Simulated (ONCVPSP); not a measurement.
# Logarithmic derivatives: plutonium (Pu), ONCV

- Element: Pu
- Generator: ONCVPSP 4.0.1
- Type: optimised norm-conserving Vanderbilt (ONCV)
- Functional: PW91
- Relativity: scalar-relativistic
- Frozen core: [Xe] 4f14 5d10
- Valence charge: 16
- Reference configuration: 5f6 6s2 6p6 7s2
- Partial waves: 6s+7s: rc 2.65 bohr, ncon 3, nbas 6, qcut 4.1 1/bohr, 2 projectors; 6p: rc 3.05 bohr, ncon 3, nbas 7, qcut 5.5 1/bohr, 3 projectors, debl 2.9 Ha; d scattering state at 0.43 Ha: rc 2.45 bohr, ncon 4, nbas 7, qcut 3.3 1/bohr, 2 projectors, debl 3.2 Ha; 5f: rc 1.45 bohr, ncon 4, nbas 9, qcut 10.3 1/bohr, 3 projectors, debl 3.3 Ha
- Local potential: polynomial inside 1.45 bohr (lpopt 3, dvloc0 0 Ha)
- Core correction: Teter function, fcfact 3, rcfact 1.35

In the d channel the program set the typed energies aside and used 0.050, 3.250 Ha.

The phase is arctan(r·R′/R) of the radial function R(r), unwrapped; energies in Ha, scanned from -3 to 5 Ha. A pole is an energy at which the radial function vanishes at the test radius. The pseudo phase is shifted by a multiple of π to meet the all-electron one at the reference energy, and phase errors are pseudo minus all-electron; the curves can meet again beyond the range given. Levels narrower than the energy grid can be missing from the lists of poles.

```json
{"channel": "s", "radius (bohr)": "2.70", "reference energy (Ha)": "-0.14", "poles, all-electron": "-1.74, 1.94", "poles, pseudo": "-1.74, 0.84, 2.07", "unbroken range about the reference energy with phases within 0.05 rad": "below 0.7", "phase error 1 Ha above the reference energy (rad)": "-0.348"}
{"channel": "p", "radius (bohr)": "3.10", "reference energy (Ha)": "-0.82", "poles, all-electron": "-0.73, 1.91", "poles, pseudo": "-0.73, 1.91", "unbroken range about the reference energy with phases within 0.05 rad": "the whole range", "phase error 1 Ha above the reference energy (rad)": "-0.010"}
{"channel": "d", "radius (bohr)": "2.48", "reference energy (Ha)": "0.05", "poles, all-electron": "1.09", "poles, pseudo": "1.09", "unbroken range about the reference energy with phases within 0.05 rad": "the whole range", "phase error 1 Ha above the reference energy (rad)": "-0.001"}
{"channel": "f", "radius (bohr)": "1.47", "reference energy (Ha)": "-0.07", "poles, all-electron": "1.34", "poles, pseudo": "1.34", "unbroken range about the reference energy with phases within 0.05 rad": "the whole range", "phase error 1 Ha above the reference energy (rad)": "-0.000"}
```

Note: no bound ghost flagged; GHOST(+) flagged for s at 24.4 eV, p at 187.9 eV.

Phases in the d channel:

```
E (Ha)  all-electron  pseudo
 -2.98         1.363   1.361
 -2.76         1.351   1.350
 -2.54         1.338   1.337
 -2.32         1.323   1.321
 -2.10         1.304   1.303
 -1.88         1.281   1.279
 -1.66         1.251   1.250
 -1.44         1.212   1.210
 -1.22         1.157   1.155
 -1.00         1.075   1.073
 -0.78         0.937   0.936
 -0.56         0.676   0.674
 -0.34         0.134   0.132
 -0.12        -0.606  -0.607
  0.10        -1.060  -1.060
  0.32        -1.281  -1.282
  0.54        -1.405  -1.405
  0.76        -1.485  -1.486
  0.98        -1.545  -1.546
  1.20        -1.594  -1.595
  1.42        -1.638  -1.640
  1.64        -1.683  -1.685
  1.86        -1.734  -1.736
  2.08        -1.798  -1.800
  2.30        -1.888  -1.891
  2.52        -2.040  -2.044
  2.74        -2.349  -2.354
  2.96        -3.040  -3.043
  3.18        -3.821  -3.821
  3.40        -4.194  -4.194
  3.62        -4.365  -4.366
  3.84        -4.460  -4.463
  4.06        -4.521  -4.524
  4.28        -4.564  -4.568
  4.50        -4.596  -4.602
  4.72        -4.622  -4.629
  4.94        -4.643  -4.653
```

The phases are scanned on a grid, which can step over a narrow ghost, so a range of agreement may be shorter than given.

Timing: the ONCVPSP run behind this needed 7.8 s (wall time) on one thread (processor not recorded).
